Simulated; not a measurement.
Reactions of CH6OSeSn (`C[O][SnH2][SeH]`).

Calculated with an electronic-structure code (gas phase, PBE0-D4/def2-TZVP geometries, no zero-point term in ΔE). CCSD(T)/CBS adds triple-zeta CCSD(T) − MP2 to the extrapolated MP2 energy (def2 sets, frozen cores). This one scheme is used for every species. Functionals use def2-TZVPP. B3LYP here is the variant with VWN-RPA as its local correlation; programs differ in this. Elements past krypton have def2 core potentials. For Br, Ge, Se, Sn outer-core shells are correlated without core-valence functions, which leaves a few kJ/mol of doubt a bond. Scalar relativity is left out up to krypton. Each species was taken in one conformer, which may not be the lowest.

```json
{"reaction": "`C[O][SnH2][SeH]` + `[AlH2][SiH2]Cl` → `C[SiH]([AlH2])Cl` + `[OH][SnH2][SeH]`", "CCSD(T)/CBS(def2) (kJ/mol)": "-102"}
{"reaction": "`C[O][SnH2][SeH]` + `S[Si]Cl` → `[SH][SnH2][SeH]` + `CO[Si]Cl`", "CCSD(T)/CBS(def2) (kJ/mol)": "-85"}
{"reaction": "`C[O][SnH2][SeH]` + `[SH][GeH]([Cl])[Cl]` → `C[O][SnH2][SH]` + `[Cl][GeH]([Cl])[SeH]`", "CCSD(T)/CBS(def2) (kJ/mol)": "13"}
{"reaction": "`C[O][SnH2][SeH]` + `[F][GeH]([F])[Cl]` → `[F][Ge]([F])([Cl])[SeH]` + `C[O][SnH3]`", "CCSD(T)/CBS(def2) (kJ/mol)": "38"}
{"reaction": "`C[O][SnH2][SeH]` + H₂S → `[SH][SnH2][SeH]` + CH₃OH", "CCSD(T)/CBS(def2) (kJ/mol)": "?"}
{"reaction": "`C[O][SnH2][SeH]` + H₂ → `[SeH][SnH3]` + CH₃OH", "CCSD(T)/CBS(def2) (kJ/mol)": "10"}
{"reaction": "`C[O][SnH2][SeH]` + `[CH3][AlH][SiH2]C` → `[CH3][SnH2][SeH]` + `CO[SiH2][AlH][CH3]`", "CCSD(T)/CBS(def2) (kJ/mol)": "-46"}
{"reaction": "`C[O][SnH2][SeH]` + `[SiH3]Br` → `[SeH][SiH2]Br` + `C[O][SnH3]`", "CCSD(T)/CBS(def2) (kJ/mol)": "28"}
{"reaction": "`C[O][SnH2][SeH]` + `CC([SiH3])C=N` → `C[O][SnH]([CH3])[SeH]` + `N=CC[SiH3]`", "CCSD(T)/CBS(def2) (kJ/mol)": "?"}
{"reaction": "`C[O][SnH2][SeH]` + `CN[SiH2]Cl` → `C[NH][SnH2][O]C` + `Cl[SiH2][SeH]`", "CCSD(T)/CBS(def2) (kJ/mol)": "?"}
```

Fill in the missing values. (Estimate.)

The program gave: `C[O][SnH2][SeH]` + H₂S → `[SH][SnH2][SeH]` + CH₃OH: -38.1 kJ/mol; `C[O][SnH2][SeH]` + `CC([SiH3])C=N` → `C[O][SnH]([CH3])[SeH]` + `N=CC[SiH3]`: -46.4 kJ/mol; `C[O][SnH2][SeH]` + `CN[SiH2]Cl` → `C[NH][SnH2][O]C` + `Cl[SiH2][SeH]`: +94.0 kJ/mol.

Largest T1 diagnostic: 0.014, for `S[Si]Cl`.

Wall-clock times of runs on species here (2 to 14 atoms): PBE0-D4/def2-TZVPP single point (28 runs), 0.05 to 8 s each on 2 to 4 threads, plus one NVIDIA H100 GPU for 2 of the runs; PBE0-D4/def2-TZVP relaxation (28 runs), 0.15 s to 2.1 min each on 2 to 4 threads, plus one NVIDIA H100 GPU for 4 of the runs; CCSD(T)/def2-TZVPP single point (28 runs), 0.1 s to 17 min each on 2 to 4 threads, plus one NVIDIA H100 GPU for 5 of the runs; PBE0-D4/def2-TZVP vibrational analysis (23 runs), 0.15 s to 7.6 min each on 2 to 4 threads, plus one NVIDIA H100 GPU for one of the runs. They ran on various AMD EPYC and Arm Neoverse processors (where recorded). Some hosts and some GPUs were shared with other jobs. The program was a development build.
